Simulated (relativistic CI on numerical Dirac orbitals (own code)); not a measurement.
Electric-dipole lines of Bk92+

Computed by Dirac-Coulomb-Breit CI, orbitals from a KLI potential per configuration, QED by a radiative potential, unscaled Slater integrals (own radial code, finite nucleus).

CI space (outside the closed core 1s2): 2s²2p, 2s2p², 2p³, 2s²3s, 2s²3p, 2p²3s, 2s²3d, 2p²3p, 2p²3d, 2s2p3s, 2s2p3p, 2s2p3d, 2s²4s, 2s²4p, 2s²4d, 2s²4f. Levels of other configurations are missing.

```csv
λ vac (nm),Lower,Upper,A (s⁻¹),E lower (eV),E upper (eV)
0.05511,2s2p² ⁴P3/2 [4],2s2p3d ⁴D°3/2 [67],4.05e+15,5643.1,28140.3
0.05513,2s2p² ⁴P3/2 [4],2s2p3d ⁴D°5/2 [66],2.40e+15,5643.1,28130.5
0.05515,2s²2p ²P°1/2 [1],2s²3d ²D3/2 [27],5.18e+15,0.0,22480.4
0.05518,2s2p² ²D3/2 [6],2s2p3d ²F°5/2 [74],5.05e+15,5801.7,28269.2
0.05521,2s2p² ²D5/2 [5],2s2p3d ²F°7/2 [68],5.20e+15,5685.5,28140.7
0.05524,2s2p² ²D5/2 [5],2s2p3d ⁴D°5/2 [66],2.71e+15,5685.5,28130.5
0.05526,2p³ ²D°5/2 [13],2p²3d ²F7/2 [121],5.10e+15,11525.3,33962.9
0.05540,2s2p² ⁴P1/2 [2],2s2p3d ⁴D°1/2 [35],6.63e+15,452.2,22831.0
0.05542,2s2p² ⁴P1/2 [2],2s2p3d ²P°3/2 [34],6.10e+15,452.2,22825.7
0.05549,2p³ ²P°3/2 [8],2p²3d ²D3/2 [95],5.74e+15,6260.9,28603.0
0.05551,2p³ ²P°3/2 [8],2p²3d ²D5/2 [94],6.60e+15,6260.9,28597.1
0.07071,2s2p² ⁴P5/2 [9],2s2p3d ⁴D°7/2 [84],6.11e+15,10986.7,28520.6
0.07072,2s²2p ²P°3/2 [3],2s²3d ²D5/2 [36],4.86e+15,5323.3,22854.8
0.07073,2p³ ²P°3/2 [15],2p²3d ²D5/2 [132],3.37e+15,16900.3,34429.4
0.07076,2s2p² ⁴P5/2 [9],2s2p3d ²D°5/2 [83],3.19e+15,10986.7,28509.0
0.07082,2s2p² ²S1/2 [10],2s2p3d ²P°3/2 [100],3.29e+15,11150.1,28656.7
0.07083,2s2p² ⁴P3/2 [4],2s2p3d ⁴P°5/2 [37],4.35e+15,5643.1,23148.5
0.07085,2s2p² ²D5/2 [5],2s2p3d ²F°7/2 [38],4.87e+15,5685.5,23184.2
0.07086,2s2p² ²P3/2 [11],2s2p3d ²D°5/2 [98],5.69e+15,11151.0,28647.4
0.07098,2p³ ²P°3/2 [15],2p²3d ²P3/2 [131],7.03e+15,16900.3,34367.4
0.07099,2p³ ²P°3/2 [15],2p²3d ²D5/2 [130],6.19e+15,16900.3,34366.0
0.07100,2p³ ⁴S°3/2 [12],2p²3d ²D5/2 [107],5.58e+15,11506.3,28968.2
0.07105,2p³ ²D°5/2 [13],2p²3d ²F7/2 [108],7.77e+15,11525.3,28975.3
0.07126,2p³ ²P°3/2 [8],2p²3d ²D5/2 [43],4.82e+15,6260.9,23658.9
0.07127,2s2p² ²D3/2 [6],2s2p3d ²F°5/2 [40],3.80e+15,5801.7,23199.2
0.07135,2p³ ²P°1/2 [14],2p²3d ²D3/2 [109],4.76e+15,11616.4,28992.3
0.20028,2s²3d ²D3/2 [27],2s²4f ²F°5/2 [101],9.02e+14,22480.4,28671.0
0.21053,2s²3d ²D5/2 [36],2s²4f ²F°7/2 [102],1.18e+15,22854.8,28744.0
0.21275,2s²2p ²P°3/2 [3],2s2p² ²P3/2 [11],3.31e+14,5323.3,11151.0
0.21370,2s²2p ²P°1/2 [1],2s2p² ²D3/2 [6],2.15e+14,0.0,5801.7
```

Terms are leading LS components. Brackets give the number of a level in order of energy, since labels repeat. The list gives strong lines, with weight on those to low levels, without lines whose two gauges differ by over a factor of 2.5. Levels whose partners in the same complex of configurations lie outside the list can be far off, and so can their lines. Rates are taken at the computed energies, electric ones in the length gauge.

At this charge energies of transitions that change n are usually good to better than 1 %, and those within a shell (Δn = 0) to a few per cent.

LS names give the leading component of a level, which can be under half, so a name can repeat, a term be missing and a line seem to break the LS rules.

Time and hardware: the calculation behind this took 0.54 s of wall time on one thread (processor not recorded).
